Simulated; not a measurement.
Values are calculated unless marked as measured or tabulated.
All-electron atom: the xenon ion Xe4+ in [Kr] 4d10 5s2 5p2.

Level of theory: Dirac Kohn-Sham, exchange-only LDA, spin-unpolarised, spherical densities, finite nucleus; open shells fill j = l - 1/2 first; Fermi nuclear charge, rms radius 4.7859 fm (a radial shooting solver on a logarithmic mesh with Libxc functionals).

Energy parts (eV):
part                   energy
total             -202320.289
kinetic            214993.327
electron-nucleus  -490045.826
Hartree             77484.141
exchange            -4751.930

Orbitals (lengths in bohr, moments of r in powers of bohr; r(max) is where P^2 peaks):
orbital  occ.  eigenvalue (eV)   r(max)      <r^2>      <r>      <r^4>
1s1/2       2        -34351.15  0.01717  0.0009654  0.02668  2.442e-06
2s1/2       2        -5383.117  0.09720    0.01546   0.1143  0.0004124
2p1/2       2        -5062.944  0.07439    0.01140  0.09624  0.0002621
2p3/2       4        -4738.758  0.07929    0.01268   0.1020  0.0003168
3s1/2       2        -1136.261   0.2795     0.1075   0.3066    0.01759
3p1/2       2        -1002.872   0.2658     0.1022   0.2965    0.01666
3p3/2       4        -941.3267   0.2767     0.1102   0.3082    0.01928
3d3/2       4        -705.5961   0.2239    0.09208   0.2789    0.01547
3d5/2       6        -692.5741   0.2270    0.09439   0.2826    0.01619
4s1/2       2        -241.2827   0.6610     0.5801   0.7164     0.4943
4p1/2       2        -193.9887   0.6764     0.6325   0.7450     0.6062
4p3/2       4        -181.5664   0.7010     0.6808   0.7731     0.7024
4d3/2       4        -104.8382   0.7426     0.8735   0.8658      1.273
4d5/2       6        -102.8212   0.7511     0.8949   0.8764      1.336
4f5/2       0         -25.2617    1.069      3.509    1.657      27.27
4f7/2       0         -25.1620    1.080      3.552    1.668      27.86
5s1/2       2         -60.3141    1.565      3.284    1.714      15.49
5p1/2       2         -47.7803    1.720      4.068    1.904      24.12
5p3/2       0         -45.8957    1.782      4.342    1.968      27.38
6s1/2       0         -24.7387    3.385      13.72    3.512      258.7

The highest occupied level is 5p1/2 at -47.780 eV. For comparison, the ionisation energy in NIST's Atomic Spectra Database is 54.1 eV (semi-empirical). In exact Kohn-Sham theory the highest level is minus the ionisation energy, but local and semilocal functionals leave it too shallow, through self-interaction and a potential that decays too fast; potentials with the right tail come closer.

Beside tabulated values, note that spin-unpolarised runs miss the spin-polarisation part of the exchange energy of open shells.

Time and hardware: the run behind this took 0.17 s of wall time on one thread (processor not recorded).
